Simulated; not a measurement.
Reactions of CH₃FOSi (`O=C[SiH2]F`).

Calculated with an electronic-structure code (gas phase, PBE0-D4/def2-TZVP geometries, no zero-point term in ΔE). CCSD(T)/CBS is the MP2 limit (def2-TZVPP, def2-QZVPP) plus CCSD(T) − MP2 in def2-TZVPP, frozen cores. This one scheme is used for every species. DFT in def2-TZVPP. B3LYP here is the variant with VWN-RPA as its local correlation; programs differ in this. For Br outer-core shells are correlated without core-valence functions, which leaves a few kJ/mol of doubt a bond. Scalar relativity is left out up to krypton. Each species was taken in one conformer, which may not be the lowest.

```
                                                           reaction  HF/CBS(def2) (eV)  B3LYP-D4 (eV)  r2SCAN-D4 (eV)  CCSD(T)/CBS(def2) (eV)
                         `O=C[SiH2]F` + CH₃SH → `O=C[SiH2]CS` + H–F               1.69           1.33            1.33                    1.27
                      `O=C[SiH2]F` + `COCO` → `COCOC=O` + `F[SiH3]`              -0.68          -0.59           -0.67                   -0.53
                `O=C[SiH2]F` + `BC(=C)O` → `BC(=C)O[SiH2]F` + `C=O`              -1.40          -1.22           -1.19                   -1.25
`O=C[SiH2]F` + `BS[SiH2][SiH2]C` → `C[SiH2][SiH2][SiH2]F` + `BSC=O`               0.46           0.25            0.15                    0.34
            `O=C[SiH2]F` + `BN[SiH3]` → `BN([SiH3])[SiH2]F` + `C=O`              -0.88          -0.79           -0.78                   -0.85
                         `O=C[SiH2]F` + CH₃OH → `CO[SiH2]F` + `C=O`              -1.57          -1.39           -1.38                   -1.40
        `O=C[SiH2]F` + `O=CO[SiH3]` → `O=C(O[SiH3])[SiH2]F` + `C=O`              -0.02          -0.08           -0.07                   -0.07
              `O=C[SiH2]F` + `COB(N)Br` → `O=C[SiH2]Br` + `COB(N)F`              -0.31          -0.23           -0.25                   -0.19
```

Largest T1 diagnostic: 0.018, for `BSC=O`.

Wall-clock times of runs on species here (2 to 14 atoms): PBE0-D4/def2-TZVPP single point (22 runs), 0.15 to 15 s each on 2 to 4 threads, plus one NVIDIA H100 GPU for one of the runs; PBE0-D4/def2-TZVP vibrational analysis (13 runs), 1.2 s to 6.5 min each on 2 to 4 threads. They ran on various AMD EPYC, Arm Neoverse and Intel Xeon processors (where recorded). Some hosts and some GPUs were shared, so the times are rough. The program was a development build.
